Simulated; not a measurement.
Consider the ligand exchange at a Ga–C bond: `CN[C](O)(F)[GaH2]` + PH₃ → `[PH2][GaH2]` + `CNC(O)F`.

Isolated molecules relaxed with PBE0-D4/def2-TZVP; ΔE leaves out vibrations. CCSD(T)/CBS adds triple-zeta CCSD(T) − MP2 to the extrapolated MP2 energy (def2 sets, frozen cores). This one scheme is used for every species. DFT in def2-TZVPP. For Ga outer-core shells are correlated without core-valence functions, which leaves a few kJ/mol of doubt a bond. Scalar relativity is left out up to krypton. One conformer a species, not always the lowest.

| level | ΔE (kJ/mol) |
| --- | --- |
| PBE-D4 | -86.5 |
| ωB97X-V | -85.9 |
| HF/def2-QZVPP | -102.5 |
| MP2/CBS(def2) | -88.5 |

(1) What does CCSD(T)/CBS give? (Estimate.)

Largest T1 diagnostic among the species: 0.014.

Answers

(1) Computed: -86.4 kJ/mol. The listed levels differ from it by -0.1, 0.5, -16.1, -2.1 kJ/mol.

The D4 term adds +6.8 kJ/mol with B3LYP and +3.8 kJ/mol with PBE0; it sums over pairs of atoms, weighted by their polarisabilities, and B3LYP, whose exchange is more repulsive, gets the larger term. In def2-TZVPP, CCSD(T) changes the Hartree–Fock value by +15.2 kJ/mol (the triples alone add +1.8 kJ/mol) and MP2 changes it by +13.2 kJ/mol. From PBE to PBE0 (25 % exact exchange), in def2-TZVPP and without D4, ΔE moves by −6.5 kJ/mol.

B3LYP here is the variant with VWN-RPA as its local correlation; programs differ in this.

CCSD(T)/CBS has its own doubt, a few kJ/mol and more with outer-core shells, so smaller differences from it don't rank the levels.

Wall times of runs on species here (4 to 13 atoms): PBE-D4/def2-TZVPP single point (4 runs), 0.7 to 6.5 s each on 2 to 4 threads, plus one NVIDIA H100 GPU for one of the runs; PBE0-D4/def2-TZVP vibrational analysis (3 runs), 8.5 s to 2.5 min each on 2 threads, plus one NVIDIA H100 GPU for one of the runs. They ran on various AMD EPYC and Arm Neoverse processors (where recorded). Some hosts and some GPUs were shared, and the program was a development build.
